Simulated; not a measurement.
`C[SiH](N)[InH2]`. The species carries charge 0 and has multiplicity 1. In takes the def2 core potential.

Cartesian coordinates in Å:
```
C 0.080 1.431 1.047
Si -0.127 0.283 -0.420
N -1.730 -0.373 -0.369
In 1.519 -1.700 -0.448
H 1.072 1.889 1.039
H -0.659 2.237 1.010
H -0.047 0.897 1.991
H 0.150 1.116 -1.641
H -1.944 -1.192 -0.915
H -2.522 0.252 -0.351
H 3.154 -1.584 0.119
H 1.052 -3.257 -1.063
```

**Question.** List the harmonic frequencies (cm⁻¹, unscaled) at PBE0-D4/def2-TZVP. (An estimate is asked.)

**Answer.** The program gave: 80, 109, 133, 171, 185, 272, 295, 316, 423, 471, 616, 650, 691, 745, 772, 841, 900, 908, 1272, 1446, 1451, 1585, 1766, 1778, 2107, 3044, 3124, 3140, 3581, 3679.

**Question.** Is this a minimum?

**Answer.** Yes, all 30 modes are real.

**Question.** Give the ideal-gas thermochemistry at 298.15 K and 1 bar (rigid rotor, harmonic oscillator; point group C1, symmetry number 1).

**Answer.** Zero-point energy 218.6 kJ/mol; H(298) − E = 244.2 kJ/mol; entropy 386.5 J/(mol·K), of which translation 173.4, rotation 117.3, vibration 95.8; G(298) − E = 129.0 kJ/mol. Modes under 100 cm⁻¹ are hindered rotations or soft bends, so the harmonic entropy is rough.

**Question.** And at 400, 500, 600, 800 and 1000 K?

**Answer.** 
| T (K) | H − E (kJ/mol) | S (J/mol/K) | G − E (kJ/mol) |
| --- | --- | --- | --- |
| 400 | 258.8 | 428.4 | 87.4 |
| 500 | 275.0 | 464.6 | 42.7 |
| 600 | 292.8 | 496.9 | -5.4 |
| 800 | 331.9 | 553.0 | -110.5 |
| 1000 | 374.6 | 600.7 | -226.0 |

Wall-clock times of runs on this molecule (12 atoms): PBE0-D4/def2-TZVP relaxation, 2.3 min; PBE0-D4/def2-TZVP vibrational analysis, 5.2 min. They ran on 4 threads of Arm Neoverse N1. The hosts were shared, and the program was a development build.
